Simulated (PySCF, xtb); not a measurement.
Al(H)3(HOMe) (CH7AlO), SMILES OC.[AlH3] (of its parts, which are bonded in the computed structure), neutral, multiplicity 1.

Harmonic wavenumbers (cm⁻¹) from GFN2-xTB (xtb) at its own minimum, in rising order: 71, 86, 158, 381, 407, 434, 498, 770, 776, 789, 1001, 1041, 1131, 1246, 1399, 1461, 1462, 1627, 1653, 1667, 2995, 2997, 3044, 3477.

**Question.** What does B3LYP-D3(BJ)/def2-SVP (PySCF) give at its own minimum? (An estimate is asked for; the answer gives what the named calculation found.)

**Answer.** 74, 119, 172, 378, 422, 519, 543, 771, 783, 796, 1044, 1094, 1174, 1345, 1464, 1473, 1480, 1853, 1871, 1888, 3044, 3141, 3172, 3808. Paired by order, the mean absolute difference is 78 cm⁻¹ and the zero-point energies are 43.7 and 46.4 kcal/mol.
